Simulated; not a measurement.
Values are calculated unless marked as measured or tabulated.
All-electron atom: the rutherfordium ion Rf+ in [Rn] 5f14 6d1 7s2 (the NIST ground configuration).

Level of theory: scalar-relativistic Kohn-Sham, BLYP, spin-polarised, spherical densities, finite nucleus; open shells are filled with parallel spins first (spin-orbit coupling, left out, can overturn this in heavy ions); Fermi nuclear charge, rms radius 5.95 fm (estimated from 0.836 A^(1/3) + 0.57 fm) (a radial shooting solver on a logarithmic mesh with Libxc functionals).

Energy parts (eV):
total: -1046608.48
kinetic: 1309024.01
electron-nucleus: -2720430.56
Hartree: 380954.92
exchange-correlation: -16156.85

Orbitals (lengths in bohr, moments of r in powers of bohr; <r^-3> diverges for s and p1/2; r(max) is where P^2 peaks; r(90%) holds 90 % of the orbital's charge):
| orbital | occ. | eigenvalue (eV) | <r^-3> | <r> | r(90%) | r(max) |
|---|---|---|---|---|---|---|
| 1s down | 1 | -157665.2 | - | 0.01124 | 0.0211 | 0.006353 |
| 1s up | 1 | -157665.2 | - | 0.01124 | 0.0211 | 0.006353 |
| 2s up | 1 | -30990.00 | - | 0.04712 | 0.0742 | 0.03947 |
| 2s down | 1 | -30989.99 | - | 0.04712 | 0.0742 | 0.03947 |
| 2p up | 3 | -24422.99 | 81680 | 0.04576 | 0.0751 | 0.03521 |
| 2p down | 3 | -24422.97 | 81680 | 0.04576 | 0.0751 | 0.03521 |
| 3s up | 1 | -8126.768 | - | 0.1222 | 0.180 | 0.1129 |
| 3s down | 1 | -8126.766 | - | 0.1222 | 0.180 | 0.1129 |
| 3p up | 3 | -6352.086 | 20820 | 0.1295 | 0.194 | 0.1190 |
| 3p down | 3 | -6352.084 | 20820 | 0.1295 | 0.194 | 0.1190 |
| 3d up | 5 | -5098.069 | 2028 | 0.1187 | 0.183 | 0.09803 |
| 3d down | 5 | -5098.061 | 2028 | 0.1187 | 0.183 | 0.09803 |
| 4s up | 1 | -2220.197 | - | 0.2615 | 0.374 | 0.2503 |
| 4s down | 1 | -2220.186 | - | 0.2615 | 0.374 | 0.2503 |
| 4p up | 3 | -1643.763 | 5831 | 0.2876 | 0.414 | 0.2739 |
| 4p down | 3 | -1643.753 | 5831 | 0.2876 | 0.414 | 0.2739 |
| 4d up | 5 | -1165.847 | 529.8 | 0.2969 | 0.437 | 0.2764 |
| 4d down | 5 | -1165.834 | 529.8 | 0.2969 | 0.437 | 0.2764 |
| 4f up | 7 | -695.1795 | 123.3 | 0.2851 | 0.436 | 0.2349 |
| 4f down | 7 | -695.1686 | 123.3 | 0.2851 | 0.436 | 0.2349 |
| 5s up | 1 | -531.9095 | - | 0.5251 | 0.739 | 0.5050 |
| 5s down | 1 | -531.8827 | - | 0.5251 | 0.739 | 0.5050 |
| 5p up | 3 | -344.6046 | 1559 | 0.5997 | 0.851 | 0.5694 |
| 5p down | 3 | -344.5832 | 1559 | 0.5997 | 0.851 | 0.5694 |
| 5d up | 5 | -177.5983 | 120.5 | 0.6881 | 0.997 | 0.6316 |
| 5d down | 5 | -177.5778 | 120.5 | 0.6880 | 0.997 | 0.6317 |
| 6s up | 1 | -85.4367 | - | 1.141 | 1.62 | 1.046 |
| 6s down | 1 | -85.2657 | - | 1.140 | 1.62 | 1.045 |
| 6p up | 3 | -41.6940 | 240.4 | 1.456 | 2.11 | 1.282 |
| 6p down | 3 | -41.3430 | 242.3 | 1.453 | 2.10 | 1.280 |
| 5f up | 7 | -25.6603 | 16.33 | 0.9417 | 1.48 | 0.7416 |
| 5f down | 7 | -25.5629 | 16.39 | 0.9391 | 1.47 | 0.7414 |
| 7s up | 1 | -12.6027 | - | 3.018 | 4.37 | 2.637 |
| 7s down | 1 | -12.1776 | - | 3.049 | 4.42 | 2.650 |
| 6d up | 1 | -9.5201 | 7.228 | 2.445 | 3.80 | 1.888 |
| 6d down | 0 | -9.0395 | 7.172 | 2.470 | 3.86 | 1.884 |

The highest occupied level is 6d up at -9.520 eV. Spin moment in Bohr magnetons: 1. The spin density at the nucleus is -1.23 e/bohr^3 (1s 0.00, 2s -0.82, 3s 0.36, 4s 0.43, 5s 0.33, 6s -19.19, 7s 17.66). For comparison, the ionisation energy in NIST's Atomic Spectra Database is 14.35 eV (theoretical). In exact Kohn-Sham theory the highest level is minus the ionisation energy, but local and semilocal functionals leave it too shallow, through self-interaction and a potential that decays too fast; potentials with the right tail come closer.

Time and hardware: the calculation behind this needed 0.51 s of wall time on one thread (processor not recorded).
